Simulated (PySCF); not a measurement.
Gas-phase reaction: 2 In(CH₃)₃ + 2 C₄H₆ (cyclic) ⇌ 2 InCH₃ + 3 C₄H₈ (isobutene)

Energies from PySCF, thermal terms from the rigid-rotor harmonic-oscillator model, ideal gas at 1 bar. † marks an energy on the PBE0/def2-TZVP geometry and frequencies; other levels use their own. MP2 and CCSD(T) freeze the core. All species are closed-shell singlets. B3LYP is the form with VWN-RPA correlation. In: scalar-relativistic def2 core potential, no spin-orbit coupling. InCH₃: computed as isolated molecules; such fragments, hydroxides, amides, oligomers or adducts are transient or little studied in the gas. MP2 isn't extrapolated to the basis-set limit. CCSD(T) isn't extrapolated to the basis-set limit.

```tsv
level	ΔH°(298 K), kJ
B3LYP/def2-TZVP†	-270
CCSD(T)/def2-SVP†	-254
M06-2X/def2-TZVP†	…
MP2/def2-SVP†	…
MP2/def2-TZVPP†	-176
PBE0/def2-TZVP	-199
LDA/def2-TZVP†	…
```

Problem. What belongs in the gaps?

Solution. 
- M06-2X/def2-TZVP†, ΔH°(298 K), kJ: -207
- MP2/def2-SVP†, ΔH°(298 K), kJ: -208
- LDA/def2-TZVP†, ΔH°(298 K), kJ: -167
